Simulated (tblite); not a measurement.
Q: Give a GFN2-xTB geometry of `CC(=O)O[C@H]1[C@H]2[C@H]([O])[C@@H]12` [radical]. (Doublet state.)

A: 
```
atom  x, y, z in Å
C1    -2.3901    0.4027   -1.4811
C2    -1.3031   -0.5568   -1.0901
O3    -1.2015   -1.6926   -1.4624
O4    -0.4264    0.0406   -0.2573
C5     0.6766   -0.7176    0.1801
C6     1.9893   -0.0549    0.4309
C7     1.4698    1.0369    1.4704
O8     2.2858    1.5675    2.2582
C9     1.2142   -0.5328    1.5594
H10   -2.1142    0.8716   -2.4241
H11   -2.5060    1.1730   -0.7254
H12   -3.3190   -0.1406   -1.6282
H13    0.6682   -1.7170   -0.2471
H14    2.9864   -0.1351    0.0554
H15    0.6035    1.6038    1.1129
H16    1.3588   -1.1398    2.4266
```

Orientation and origin are arbitrary. Atoms count from 1 in this order. The 4 C–O bonds span 1.200 Å (C2=O3, drawn double) to 1.408 Å (O4–C5, drawn single), a spread of 0.208 Å. The 3-membered ring C5–C6–C9 has internal angles of 58.2° to 60.9°. The 6 C–C bonds span 1.450 Å (C6–C9, drawn single) to 1.595 Å (C6–C7, drawn single), a spread of 0.145 Å. The 3-membered ring C6–C7–C9 has internal angles of 54.1° to 63.0°.

Bonds between heavy atoms (Å): C1–C2 1.502, C2=O3 1.200, C2–O4 1.349, O4–C5 1.408, C5–C6 1.492, C6–C7 1.595, C7–O8 1.252, C7–C9 1.593, C5–C9 1.492, C6–C9 1.450.

Computed geometry: GFN2-xTB, gas phase. This method treats the open shell by occupation alone, without spin polarisation.

Its GFN2-xTB frequencies are all real (lowest 19 cm⁻¹). Torsions: C1–C2–O4–C5 -179°, C2–O4–C5–C6 147°.

On one thread of an Arm Neoverse V2 (shared host), this took 0.59 s of wall time. These figures are those of the optimisation.

One conformer stands for the species.
